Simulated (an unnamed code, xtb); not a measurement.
One start relaxed at several levels (xtb for GFN2-xTB, else the unnamed code in def2-TZVP; the unnamed code runs restricted): C3H8Si2, drawn as [SiH3][C@@H]1CC=[SiH]1.

```xyz
13

Si    -0.5114     1.2702    -1.2252
C      0.4464     0.4938     0.1902
C      0.0210    -1.6334     0.9768
C      0.8805    -0.9130    -0.0518
Si    -0.6670    -0.1376     1.4717
H     -1.1265     2.5248    -0.7681
H     -1.5609     0.3469    -1.6831
H      0.4089     1.5510    -2.3367
H      1.2507     1.1401     0.6017
H     -0.1046    -2.6677     1.2773
H      0.6555    -1.2844    -1.0762
H      1.9593    -1.0511     0.1810
H     -1.6520     0.3605     2.4424
```
Charge 0, spin multiplicity 1.

Bonds are judged by distance (1.2 times the sum of covalent radii, 1.32 for bridging hydrogen, 1.5 where pieces are held stiffly; atoms across a flat four-ring of two O, N, S or halogen bridges, and doubly bridged s-block atoms, are not joined).

| level | first stationary point | lowering from it (kcal/mol) | final structure | point group | C–C bonds (Å) | C–Si bonds (Å) | C–H bonds (Å) | lowest mode (cm⁻¹) | rough cost (core-s, shared machine) |
|---|---|---|---|---|---|---|---|---|---|
| GFN2-xTB | minimum | 0.0 | same bonds | C1 | 1.523 to 1.551 | 1.760 to 1.916 | 1.076 to 1.094 | 119 | - |
| PBE | minimum | 0.0 | same bonds | C1 | 1.528 to 1.582 | 1.720 to 1.883 | 1.087 to 1.107 | 116 | 600 |
| PBE0 | minimum | 0.0 | same bonds | C1 | … | … | … | … | 1000 |

Estimate the withheld PBE0 entries.


- PBE0, C–C bonds (Å): 1.522 to 1.573
- PBE0, C–Si bonds (Å): 1.702 to 1.867
- PBE0, C–H bonds (Å): 1.079 to 1.099
- PBE0, lowest mode (cm⁻¹): 122

GFN2-xTB: Another start of this set ends 22.4 kcal/mol lower at this level (C1C[Si][SiH2]C1; C1).
PBE: Another start of this set ends 19.4 kcal/mol lower at this level (C1C[Si][SiH2]C1; C1).
PBE0: Another start of this set ends 21.1 kcal/mol lower at this level (C1C[Si][SiH2]C1; C1).
